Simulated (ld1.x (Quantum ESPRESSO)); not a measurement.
# How hard is this Co (Z = 27) TM potential?

ld1.x (Quantum ESPRESSO) 7.5 input, shortened:

```
&input
   title='Co', zed=27., rel=1, dft='PBE', iswitch=3,
   config='[Ar] 3d7.5 4s1.5 4p0'
 /
 &inputp
   pseudotype=2, tm=.true., lloc=1,
   nlcc=.false.
 /
3
4S  1  0   1.50   0.00  2.25  2.25  0.0
3D  3  2   7.50   0.00  1.80  1.80  0.0
4P  2  1   0.00   0.00  3.50  3.50  0.0
 &test
   configts(1)='3d7.5 4s1.5 4p0'
 /
```

The pseudo-atom Hamiltonian at the reference potential is diagonalised in spherical Bessel functions j_l(qr) that vanish at 20 bohr, with q² up to the cutoff. All-electron valence levels (Ry): 4s -0.3594, 3d -0.4442, 4p -0.0754.

Task: How do the lowest levels (Ry) of each channel move with the cutoff, and are there ghosts?

Result:

```json
{"cutoff (Ry)": "8", "s #1": "-9.0051", "s #2": "-0.3561", "s #3": "0.0059", "d #1": "0.0599", "p #1": "-0.0753", "p #2": "0.0506", "f #1": "0.1110", "Σ f·Δε (mRy)": "3786.1"}
{"cutoff (Ry)": "15", "s #1": "-9.6272", "s #2": "-0.3575", "s #3": "0.0057", "d #1": "0.0599", "p #1": "-0.0754", "p #2": "0.0506", "f #1": "0.1110", "Σ f·Δε (mRy)": "3783.5"}
{"cutoff (Ry)": "30", "s #1": "-10.7260", "s #2": "-0.3594", "s #3": "0.0054", "d #1": "0.0593", "p #1": "-0.0754", "p #2": "0.0506", "f #1": "0.1110", "Σ f·Δε (mRy)": "3776.6"}
{"cutoff (Ry)": "45", "s #1": "-10.7739", "s #2": "-0.3594", "s #3": "0.0054", "d #1": "-0.1058", "p #1": "-0.0754", "p #2": "0.0506", "f #1": "0.1110", "Σ f·Δε (mRy)": "2538.4"}
{"cutoff (Ry)": "60", "s #1": "-10.7850", "s #2": "-0.3594", "s #3": "0.0054", "d #1": "-0.3942", "p #1": "-0.0754", "p #2": "0.0506", "f #1": "0.1110", "Σ f·Δε (mRy)": "374.9"}
{"cutoff (Ry)": "90", "s #1": "-10.7880", "s #2": "-0.3594", "s #3": "0.0054", "d #1": "-0.4437", "p #1": "-0.0754", "p #2": "0.0506", "f #1": "0.1110", "Σ f·Δε (mRy)": "4.1"}
{"cutoff (Ry)": "140", "s #1": "-10.7882", "s #2": "-0.3594", "s #3": "0.0054", "d #1": "-0.4441", "p #1": "-0.0754", "p #2": "0.0506", "f #1": "0.1110", "Σ f·Δε (mRy)": "1.1"}
{"cutoff (Ry)": "200", "s #1": "-10.7882", "s #2": "-0.3594", "s #3": "0.0054", "d #1": "-0.4442", "p #1": "-0.0754", "p #2": "0.0506", "f #1": "0.1110", "Σ f·Δε (mRy)": "0.0"}
{"cutoff (Ry)": "400", "s #1": "-10.7882", "s #2": "-0.3594", "s #3": "0.0054", "d #1": "-0.4442", "p #1": "-0.0754", "p #2": "0.0506", "f #1": "0.1110", "Σ f·Δε (mRy)": "0.0"}
```

Result: ghost state, extra bound levels that the all-electron valence spectrum of the same l lacks: s at -146.8 eV (a true bound ghost makes a file unfit for plane-wave use); 10 mRy is reached at 90 Ry and 1 mRy at 160 Ry.

Its largest configuration-test error is -1659 meV.

The run behind this took 1.4 s of wall time on one thread (processor not recorded).
